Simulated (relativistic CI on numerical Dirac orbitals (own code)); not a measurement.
Calculated at this level of theory: Dirac-Coulomb-Breit CI, orbitals from a KLI potential per configuration, model QED (radiative potential, 1s self-energy scaled to tabulated hydrogen-like ionisation energies), unscaled Slater integrals (own radial code, finite nucleus).

CI space (outside the closed core [Ne]): 3s2 3p6 3d6, 3s2 3p5 3d7, 3s2 3p4 3d8, 3s 3p6 3d7, 3p6 3d8, 3s 3p5 3d8, 3s2 3p6 3d5 4s, 3s2 3p6 3d5 4p, 3s2 3p4 3d7 4s, 3s2 3p6 3d5 4d, 3s2 3p5 3d6 4s, 3s2 3p4 3d7 4p, 3s2 3p6 3d5 4f, 3s2 3p4 3d7 4d, 3s2 3p5 3d6 4p, 3s 3p5 3d7 4s, 3s2 3p6 3d4 4s2, 3s2 3p5 3d6 4d, 3s 3p6 3d6 4s, 3s2 3p6 3d5 5s, 3p6 3d7 4s, 3s2 3p5 3d5 4s2, 3p6 3d7 4d, 3s 3p6 3d5 4s2. Levels of other configurations are missing.

At this charge energies of transitions that change n are usually good to better than 1 %, and those within a shell (Δn = 0) to a few per cent.

Outline of the computed level scheme of Cm LXXIII. Lowest level of each configuration: 3s2 3p6 3d6 3F_4 at 0.000 eV; 3s2 3p5 3d7 5G°_6 at 691.040 eV.

Some strong electric-dipole decays among the lowest 45 levels: 3s2 3p5 3d7 3D°_3 → 3s2 3p6 3d6 3F_4 (5.8e+12 s⁻¹); 3s2 3p5 3d7 3F°_4 → 3s2 3p6 3d6 3F_4 (4.7e+12 s⁻¹); 3s2 3p5 3d7 3P°_1 → 3s2 3p6 3d6 3P_2 (4.0e+12 s⁻¹); 3s2 3p5 3d7 3P°_2 → 3s2 3p6 3d6 3P_2 (2.6e+12 s⁻¹); 3s2 3p5 3d7 3P°_1 → 3s2 3p6 3d6 3P_0 (2.4e+12 s⁻¹); 3s2 3p5 3d7 1P°_1 → 3s2 3p6 3d6 3P_2 (2.1e+12 s⁻¹); 3s2 3p5 3d7 3D°_3 → 3s2 3p6 3d6 3P_2 (1.5e+12 s⁻¹); 3s2 3p5 3d7 3G°_5 → 3s2 3p6 3d6 3F_4 (8.3e+11 s⁻¹).

LS names give the leading component of a level, which can be under half, so a name can repeat, a term be missing and a line seem to break the LS rules.

Time and hardware: the calculation behind this took 24 s of wall time on one thread (processor not recorded).
